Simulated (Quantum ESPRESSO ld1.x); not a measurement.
Am XCI, 5 electrons, occupied as [He] 2s2 2p1.

Calculated with ld1.x of Quantum ESPRESSO 7.5: scalar-relativistic Kohn-Sham, LDA (Slater exchange, VWN5 correlation), spin-polarised, spherical densities, point nucleus; open shells are filled with parallel spins first.

Energy parts (Ry):
total: -28275.711
kinetic: 37967.611
electron-nucleus: -66794.890
Hartree: 753.094
exchange-correlation: -201.526

Orbitals (lengths in bohr, moments of r in powers of bohr; r(max) is where P^2 peaks):
orbital	occ.	eigenvalue (Ry)	r(max)	<r^4>	<r^2>
1s up	1	-10135.3	0.0076	1.617e-07	0.0002368
1s down	1	-10133.0	0.0076	1.616e-07	0.0002367
2s up	1	-2543.25	0.045	0.00001918	0.003327
2s down	1	-2539.08	0.045	0.00001923	0.003332
2p up	1	-2238.72	0.038	0.00001702	0.002950
2p down	0	-2234.08	0.038	0.00001709	0.002956

The highest occupied level is 2p up at -30459 eV. For comparison, the ionisation energy in NIST's Atomic Spectra Database is 34300 eV (theoretical). In exact Kohn-Sham theory the highest level is minus the ionisation energy; the functional's error, spin-orbit coupling or QED terms that a run lacks, the filling of open shells and the uncertainty of a tabulated value can all part the two.

Beside tabulated values, note that scalar-relativistic runs lack spin-orbit coupling.

Cost: the calculation behind this took 0.77 s on one thread (processor not recorded).
